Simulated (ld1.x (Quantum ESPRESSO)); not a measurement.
Before and after: TM potential for Pu

| Item | Value |
| --- | --- |
| Element | Pu |
| Generator | ld1.x (Quantum ESPRESSO) 7.5 |
| Type | norm-conserving Troullier–Martins (Kleinman–Bylander form) |
| Functional | PBE |
| Relativity | fully relativistic |
| Frozen core | [Xe] 4f14 5d10 |
| Valence charge | 16 |
| Reference configuration | 5f5 6s2 6p6 6d0 7s0 7p0 (charge +3) |
| Partial waves | 6p (bound): rc 2.15 bohr; 6d (bound, empty): rc 2.40 bohr; 5f (bound): rc 1.65 bohr; 6s (bound): rc 2.45 bohr |
| Local potential | the s channel |
| Core correction | none |

Open shells are filled in proportion to 2j + 1 (rel_dist='average').

Change: wave 5f (bound): rc 1.65 bohr becomes 5f (bound): rc 1.24 bohr.

Cutoffs: the cutoffs (Ry, on a coarse ladder) from which the occupation-weighted sum of valence levels, in a spherical-Bessel basis at the reference potential, stays within 10 and 1 mRy of its value at 400 Ry; they do not see the model core or the augmentation charge, which bear on the density cutoff. Errors are all-electron minus pseudo energies relative to the spin-unpolarised reference configuration.

Q: How do hardness, ghosts and transferability respond?

A: The potential gets harder (100 Ry and 120 Ry → 140 Ry and 160 Ry); both files keep a bound ghost (p); the number of tests that count goes from 6 to 5; the errors of the 5 common tests hardly move. A smaller radius makes the pseudo-wave follow the all-electron one further in, where it bends more sharply, so more plane waves are needed.

| quantity | base | changed |
| --- | --- | --- |
| cutoff, loose | 100 Ry | 140 Ry |
| cutoff, tight | 120 Ry | 160 Ry |
| loose cutoff by channel (10 mRy a level) | p 21 Ry, f 90 Ry, s 15 Ry | p 21 Ry, f 120 Ry, s 15 Ry |
| bound ghosts | p1/2 | p1/2 |
| tests counted (converged, no solver errors) | 6 of 7 | 5 of 7 |
| error for 5f6 6s2 6p6 6d0 7s1 7p0, meV [ΔE -33.16 eV] | +2762 | +2751 |
| error for 5f6 6s2 6p6 6d0 7s1 7p1, meV [ΔE -36.55 eV] | +3067 | +3059 |
| error for 5f6 6s2 6p6 6d0.5 7s1.5 7p0, meV [ΔE -38.24 eV] | +3219 | +3209 |
| error for 5f5 6s2 6p6 6d0 7s2 7p0, meV [ΔE -32.52 eV] | +6696 | +6683 |
| error for 5f6 6s2 6p6 6d0 7s0 7p2, meV [ΔE -33.40 eV] | +1711 | +1705 |
| s: phases at 2.65 bohr within 0.05 rad from the reference energy up to (Ry; the scan ends near 5) | -3.6 | -3.6 |
| p1/2: phases at 2.65 bohr within 0.05 rad from the reference energy up to (Ry; the scan ends near 5) | -3.4 | -3.4 |
| p3/2: phases at 2.65 bohr within 0.05 rad from the reference energy up to (Ry; the scan ends near 5) | -1.3 | -1.3 |
| d3/2: phases at 2.65 bohr within 0.05 rad from the reference energy up to (Ry; the scan ends near 5) | 1.0 | 1.0 |
| d5/2: phases at 2.65 bohr within 0.05 rad from the reference energy up to (Ry; the scan ends near 5) | 1.1 | 1.1 |
| f5/2: phases at 2.65 bohr within 0.05 rad from the reference energy up to (Ry; the scan ends near 5) | -1.0 | -1.0 |
| f7/2: phases at 2.65 bohr within 0.05 rad from the reference energy up to (Ry; the scan ends near 5) | -0.9 | -0.9 |

Base: Tests not counted: 5f6 6s2 6p6 6d0 7s2 7p0 (solver errors, printed error +5.0 eV). These tests converged, but a pseudo level misses the all-electron one widely, so the file describes the atom poorly there or has found another state: 5f6 6s2 6p6 6d0 7s1 7p0: 7s by 2.0 eV; 5f6 6s2 6p6 6d0 7s0 7p0: empty 7s by 3.3 eV; 5f6 6s2 6p6 6d0 7s1 7p1: 5f by 1.5 eV; 5f6 6s2 6p6 6d0.5 7s1.5 7p0: 7s by 1.4 eV; 5f5 6s2 6p6 6d0 7s2 7p0: 5f by 3.1 eV; 5f6 6s2 6p6 6d0 7s0 7p2: 7p by 1.7 eV. Changed file: Tests not counted: 5f6 6s2 6p6 6d0 7s2 7p0 (solver errors, printed error +5.0 eV); 5f6 6s2 6p6 6d0 7s0 7p0 (solver errors, printed error +137 meV). These tests converged, but a pseudo level misses the all-electron one widely, so the file describes the atom poorly there or has found another state: 5f6 6s2 6p6 6d0 7s1 7p0: 7s by 2.0 eV; 5f6 6s2 6p6 6d0 7s1 7p1: 5f by 1.5 eV; 5f6 6s2 6p6 6d0.5 7s1.5 7p0: 7s by 1.4 eV; 5f5 6s2 6p6 6d0 7s2 7p0: 5f by 3.1 eV; 5f6 6s2 6p6 6d0 7s0 7p2: 7p by 1.7 eV. A true bound ghost makes a file unfit for plane-wave use even where its test errors are small: the radial tests pick states by their node count and pass the ghost by. Where a test does run into it, the solver fails or the error is huge.

The phases are scanned on a grid, which can step over a narrow ghost, so a range of agreement may be shorter than given.

Cost: of two timed runs behind this, the shorter needed 4.8 s of wall time and the longer 7.4 s, on one thread (processor not recorded).
